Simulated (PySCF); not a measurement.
## Magnetisability: SMILES B1C=CC=C1, C$_{4}$H$_{5}$B

Molfile (atoms numbered from 1):
```
C4H5B
     RDKit          3D

 10 10  0  0  0  0  0  0  0  0999 V2000
   -0.0986    1.2023    0.0521 B   0  0  0  0  0  0  0  0  0  0  0  0
   -1.2792    0.1811   -0.2151 C   0  0  0  0  0  0  0  0  0  0  0  0
   -0.7014   -1.0319   -0.2780 C   0  0  0  0  0  0  0  0  0  0  0  0
    0.7934   -0.9544   -0.0771 C   0  0  0  0  0  0  0  0  0  0  0  0
    1.2080    0.3100    0.1198 C   0  0  0  0  0  0  0  0  0  0  0  0
   -0.1774    2.4009    0.1768 H   0  0  0  0  0  0  0  0  0  0  0  0
   -2.3509    0.3480   -0.3340 H   0  0  0  0  0  0  0  0  0  0  0  0
   -1.2101   -1.9864   -0.4513 H   0  0  0  0  0  0  0  0  0  0  0  0
    1.4240   -1.8498   -0.0977 H   0  0  0  0  0  0  0  0  0  0  0  0
    2.2505    0.5864    0.2848 H   0  0  0  0  0  0  0  0  0  0  0  0
  1  2  1  0
  2  3  2  0
  3  4  1  0
  4  5  2  0
  5  1  1  0
  1  6  1  0
  2  7  1  0
  3  8  1  0
  4  9  1  0
  5 10  1  0
M  END
```

The calculation used PySCF, GIAO B3LYP/6-31G magnetisability, rotational g tensor and spin-rotation constants, non-relativistic, gas phase. Geometry: PBE0-D3(BJ)/def2-SVP.

Q: What are the magnetisability and the molar susceptibility?

A: Isotropic -372 × 10⁻³⁰ J/T², or -22.4 × 10⁻⁶ cm³/mol; principal values -396, -364, -355 × 10⁻³⁰ J/T², anisotropy 38 × 10⁻³⁰ J/T² (root of half the summed squared differences of the principal values). The susceptibility is in cgs units.

Q: Split it along the inertial axes a, b, c into diamagnetic and paramagnetic parts about the centre of mass, with the quadrupole moment.

A: 
```tsv
axis	χ (10⁻⁶ cm³/mol)	diamagnetic (10⁻⁶ cm³/mol)	paramagnetic (10⁻⁶ cm³/mol)	summed x² of all electrons (Å²)	quadrupole Θ (D Å)
a	-21.9	-195.6	173.6	46.1	+1.78
b	-21.4	-223.0	201.6	39.6	+0.68
c	-23.9	-363.3	339.5	6.5	-2.46
```
Anisotropies 2χaa − χbb − χcc = +1.4 and 2χbb − χaa − χcc = +3.1 × 10⁻⁶ cm³/mol. Θ is traceless in Buckingham's convention.

Q: And the rotational g tensor?

A: 
| axis | rotational constant (GHz) | g | nuclear part | electronic part |
| --- | --- | --- | --- | --- |
| a | 9.1713 | -0.1355 | 0.6126 | -0.7481 |
| b | 7.6537 | -0.1128 | 0.6122 | -0.7250 |
| c | 4.1720 | -0.0530 | 0.6124 | -0.6653 |

Asymmetric top; isotopes 11B, 12C, 1H; no vibrational averaging.

Run time: the PySCF run behind this (10 atoms in its input) needed 2.8 s (wall time) on one thread of Intel Xeon 6975P-C, with a peak memory of 0.38 GiB. The host was shared with other jobs.
